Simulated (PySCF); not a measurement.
Compounds:
1. `CC(C)=C(C=O)[SiH2][SiH2]Cl`, C₅H₁₁ClOSi₂
2. `C[C@H](C=O)O[SiH2]N[SiH3]`, C₃H₁₁NO₂Si₂
3. `O=C[Si@](C=C)(O)[SiH2]F`, C₃H₇FO₂Si₂
4. SMILES [SiH2](C/C(=C(/C)[SiH3])C=O)Cl, C₅H₁₁ClOSi₂
5. SMILES CC(=O)O[Si@@](C)(N)[SiH3], C₃H₁₁NO₂Si₂
6. SMILES CO[Si@@H]1C=C(F)[SiH2]O1, C₃H₇FO₂Si₂
7. `FC1=C[C@@H](O[SiH3])O[SiH2]1`, C₃H₇FO₂Si₂
8. SMILES [SiH3][C@@H](C(NC)=O)O[SiH3], C₃H₁₁NO₂Si₂

Level of theory: structure optimised with GFN2-xTB, GIAO PBE0/pcSseg-1 shieldings, in PySCF 2.14.0 with density-fitted response routines (no relativistic terms, rapidly exchanging positions averaged, gas phase, a single conformation).

δ = σ(ref) − σ, references computed at the same level: TMS for ¹H and ¹³C. Acid and N–H amide carbonyl carbons lie up to 10 ppm further downfield in solution (hydrogen bonding). Shifts are as computed. Against solution values, carbons near 30 ppm lie about +3 ppm off and those near 130 ppm about +5 ppm. Of 1309 compounds with measured shifts, 239 miss one by over three times the rms of a fit or turn the order of signals round; such compounds aren't used in these exercises. OH and NH positions are gas-phase values without hydrogen bonding to other molecules.

Question: Which show a ¹³C signal below 10 ppm?

Answer: 5 (2.4: methyl carbon bonded to Si).

Question: Which show a ¹H signal below 0.7 ppm from a carbon-bound hydrogen?

Answer: 5 (0.29: hydrogen on a methyl carbon bonded to Si).

Question: Which show a ¹H signal above 9 ppm from a carbon-bound hydrogen?

Answer: 1 (10.35: hydrogen on an aldehyde carbonyl carbon); 2 (9.72: hydrogen on an aldehyde carbonyl carbon); 3 (12.26: hydrogen on a carbonyl carbon); 4 (10.29: hydrogen on an aldehyde carbonyl carbon).

Question: Which give exactly 5 ¹³C signals?

Answer: 1 (δ 200.4, 182.2, 140.0, 30.4, 24.3); 4 (δ 196.3, 159.7, 155.4, 26.4, 21.3).

Cost: 8 timed runs behind this (PBE0/pcSseg-1 NMR shielding; inputs of 15 to 20 atoms) took 31 s to 2 min of wall time each (median 54 s), on one thread of Arm Neoverse N1 or Arm Neoverse V1. The hosts were shared with other jobs.
